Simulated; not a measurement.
Gas-phase electronic energies from the program, PBE0-D4/def2-TZVP geometries. CCSD(T)/CBS adds triple-zeta CCSD(T) − MP2 to the extrapolated MP2 energy (def2 sets, frozen cores). DFT in def2-TZVPP. B3LYP here is the variant with VWN-RPA as its local correlation; programs differ in this. Elements past krypton have def2 core potentials. For Sb outer-core shells are correlated without core-valence functions, which leaves a few kJ/mol of doubt a bond. Each species was taken in one conformer, which may not be the lowest.

Consider the redistribution: `[SiH3][SbH2]` + `N=C[SiH](N)N` → `[NH2][SbH][SiH3]` + `N=C[SiH2]N`.

```json
{"level": "PBE-D4", "ΔE (kJ/mol)": "93.7", "difference from CCSD(T)/CBS": "-7.3"}
{"level": "r2SCAN-D4", "ΔE (kJ/mol)": "102.6", "difference from CCSD(T)/CBS": "1.6"}
{"level": "PBE0-D4", "ΔE (kJ/mol)": "102.3", "difference from CCSD(T)/CBS": "1.3"}
{"level": "B3LYP-D4", "ΔE (kJ/mol)": "99.6", "difference from CCSD(T)/CBS": "-1.4"}
{"level": "ωB97X-V", "ΔE (kJ/mol)": "101.3", "difference from CCSD(T)/CBS": "0.3"}
{"level": "ωB97M-V", "ΔE (kJ/mol)": "105.3", "difference from CCSD(T)/CBS": "4.3"}
{"level": "B2PLYP", "ΔE (kJ/mol)": "100.0", "difference from CCSD(T)/CBS": "-1.0"}
{"level": "PBE", "ΔE (kJ/mol)": "92.7", "difference from CCSD(T)/CBS": "-8.3"}
{"level": "r2SCAN", "ΔE (kJ/mol)": "102.3", "difference from CCSD(T)/CBS": "1.3"}
{"level": "PBE0", "ΔE (kJ/mol)": "101.5", "difference from CCSD(T)/CBS": "0.5"}
{"level": "B3LYP", "ΔE (kJ/mol)": "98.1", "difference from CCSD(T)/CBS": "-2.9"}
{"level": "HF/def2-TZVPP", "ΔE (kJ/mol)": "107.7", "difference from CCSD(T)/CBS": "6.7"}
{"level": "MP2/def2-TZVPP", "ΔE (kJ/mol)": "103.5", "difference from CCSD(T)/CBS": "2.5"}
{"level": "SCS-MP2/def2-TZVPP", "ΔE (kJ/mol)": "99.3", "difference from CCSD(T)/CBS": "-1.7"}
{"level": "CCSD/def2-TZVPP", "ΔE (kJ/mol)": "104.2", "difference from CCSD(T)/CBS": "3.2"}
{"level": "CCSD(T)/def2-TZVPP", "ΔE (kJ/mol)": "101.8", "difference from CCSD(T)/CBS": "0.8"}
{"level": "HF/def2-QZVPP", "ΔE (kJ/mol)": "107.1", "difference from CCSD(T)/CBS": "6.1"}
{"level": "MP2/def2-QZVPP", "ΔE (kJ/mol)": "102.8", "difference from CCSD(T)/CBS": "1.8"}
{"level": "SCS-MP2/def2-QZVPP", "ΔE (kJ/mol)": "99.0", "difference from CCSD(T)/CBS": "-2.0"}
{"level": "HF/CBS(def2)", "ΔE (kJ/mol)": "107.0", "difference from CCSD(T)/CBS": "6.0"}
{"level": "MP2/CBS(def2)", "ΔE (kJ/mol)": "102.7", "difference from CCSD(T)/CBS": "1.7"}
{"level": "CCSD/CBS(def2)", "ΔE (kJ/mol)": "103.4", "difference from CCSD(T)/CBS": "2.4"}
{"level": "CCSD(T)/CBS", "ΔE (kJ/mol)": "101.0", "difference from CCSD(T)/CBS": "0"}
```

Largest T1 diagnostic among the species: 0.014.

From PBE to PBE0 (25 % exact exchange), in def2-TZVPP and without D4, ΔE moves by +8.8 kJ/mol. In def2-TZVPP, CCSD(T) changes the Hartree–Fock value by −5.9 kJ/mol (the triples alone add −2.4 kJ/mol) and MP2 changes it by −4.2 kJ/mol.

CCSD(T)/CBS has its own doubt, a few kJ/mol and more with outer-core shells, so smaller differences from it don't rank the levels.

Wall-clock times of runs on species here (7 to 12 atoms): PBE-D4/def2-TZVPP single point (4 runs), 2.4 to 6 s each on 2 to 4 threads; B3LYP-D4/def2-TZVPP single point (4 runs), 3.4 to 10 s each on 2 to 4 threads; CCSD(T)/def2-QZVPP single point, 6.5 s on one NVIDIA H100 GPU, with 2 threads; wB97M-V/def2-TZVPP single point (4 runs), 8 to 23 s each on 2 to 4 threads; PBE0-D4/def2-TZVP relaxation (4 runs), 16 to 63 s each on 2 to 4 threads; PBE0-D4/def2-TZVP vibrational analysis (3 runs), 92 s to 4.4 min each on 2 threads. They ran on various Arm Neoverse and Intel Xeon processors (where recorded). Some hosts and some GPUs were shared with other jobs. The program was a development build.
